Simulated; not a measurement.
Values are calculated unless marked as measured or tabulated.
All-electron atom: Hs I in [Rn] 5f14 6d6 7s2. Level of theory: Dirac Kohn-Sham, PBE, spin-unpolarised, spherical densities, point nucleus; open shells fill j = l - 1/2 first (a radial shooting solver on a logarithmic mesh with Libxc functionals).

X-ray form factor f0, the Fourier transform of the density (f0(0) = 108):

sin(theta)/lambda (1/angstrom),f0 (electrons)
0.05,106.529
0.1,102.721
0.15,97.767
0.2,92.553
0.25,87.479
0.3,82.667
0.4,73.907
0.5,66.325
0.6,59.890
0.8,49.934
1,42.802
1.25,36.317
1.5,31.317
2,23.483

Time and hardware: the calculation behind this took 3.4 s of wall time on one thread (processor not recorded).
